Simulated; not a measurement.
Tl4+, configuration [Xe] 4f14 5d9. All-electron calculation, scalar-relativistic Kohn-Sham, r2SCAN, spin-polarised, spherical densities, finite nucleus; open shells are filled with parallel spins first (spin-orbit coupling, left out, can overturn this in heavy ions); meta-GGA in the generalised Kohn-Sham scheme; Fermi nuclear charge, rms radius 5.4759 fm. Program: a radial shooting solver on a logarithmic mesh with Libxc functionals.

Local quantities along the radius. ELF = 1/(1 + alpha^2) is the electron localisation function; alpha = (tau - tau_W)/tau_unif compares the Pauli kinetic energy density with that of the uniform gas (summed over spins); r v_xc is r times the local exchange-correlation potential of spin up (hartree bohr, multiplicative part alone). tau is taken from the large components.

r (bohr)     ELF    alpha    r v_xc
0.0006182  1.000  0.02062   -0.1251
0.000714   1.000  0.02105   -0.1325
0.0008312  1.000  0.02165   -0.1418
0.00096    1.000  0.02236   -0.1523
0.001109   0.999  0.02326   -0.1644
0.001291   0.999  0.02444   -0.1790
0.001491   0.999  0.02584   -0.1948
0.001735   0.999  0.02770   -0.2135
0.002004   0.999  0.02992   -0.2334
0.002314   0.999  0.03271   -0.2555
0.002694   0.999  0.03648   -0.2812
0.003112   0.998  0.04111   -0.3078
0.003594   0.998  0.04714   -0.3365
0.004183   0.997  0.05564   -0.3691
0.004831   0.996  0.06661   -0.4020
0.00558    0.993  0.08173   -0.4367
0.006496   0.989   0.1045   -0.4751
0.007502   0.982   0.1359   -0.5133
0.008733   0.967   0.1857   -0.5556
0.01009    0.938   0.2578   -0.5968
0.01165    0.881   0.3677   -0.6331
0.01356    0.772   0.5442   -0.6450
0.01566    0.620   0.7830   -0.6089
0.01809    0.464    1.074   -0.5685
0.02105    0.357    1.341   -0.5978
0.02432    0.334    1.411   -0.6902
0.02808    0.388    1.257   -0.7057
0.03269    0.510   0.9802   -0.8308
0.03776    0.637   0.7550   -0.9448
0.04395    0.723   0.6185    -1.027
0.05076    0.741   0.5916    -1.073
0.05862    0.687   0.6749    -1.094
0.06825    0.548   0.9088    -1.059
0.07882    0.400    1.224    -1.027
0.09102    0.348    1.370   -0.9821
0.106      0.433    1.143    -1.185
0.1224     0.591   0.8326    -1.386
0.1425     0.703   0.6507    -1.506
0.1645     0.700   0.6548    -1.495
0.19       0.562   0.8828    -1.387
0.2212     0.339    1.397    -1.248
0.2555     0.290    1.565    -1.119
0.295      0.451    1.104    -1.516
0.3435     0.654   0.7276    -1.737
0.3967     0.719   0.6249    -1.818
0.4581     0.673   0.6968    -1.710
0.5333     0.514   0.9727    -1.519
0.6159     0.345    1.377    -1.328
0.717      0.323    1.446    -1.360
0.8281     0.476    1.049    -1.433
0.9564     0.638   0.7525    -1.492
1.113      0.688   0.6738    -1.468
1.286      0.639   0.7513    -1.406
1.485      0.522   0.9572    -1.249
1.729      0.351    1.360   -0.9700
1.996      0.193    2.048   -0.7436
2.306      0.082    3.354   -0.5233
2.684      0.024    6.353   -0.4098
3.1        0.005    13.46   -0.2901
3.609      0.001    36.01   -0.1735
4.168      0.000    113.2  -0.08887
4.813      0.000    452.3  -0.03660

On this mesh the ELF has minima near r = 0.024, 0.091, 0.26, 0.72 bohr, which separate the shells, and maxima near 0.051 (0.74), 0.14 (0.70), 0.40 (0.72), 1.1 (0.69).

Self-consistent cycle (total energy in hartree, residual of the potential): 1: -20196.27167, 2e+01; 2: -20229.32457, 1e+01; 3: -20238.71802, 1e+00; 4: -20238.90716, 1e+00; 5: -20239.08019, 5e-02; 6: -20239.09573, 2e-02; 7: -20239.09590, 2e-02; 8: -20239.09597, 7e-04; 9: -20239.09598, 2e-05; 10: -20239.09598, 2e-06.

Run time: the calculation behind this needed 0.24 s of wall time on one thread (processor not recorded).
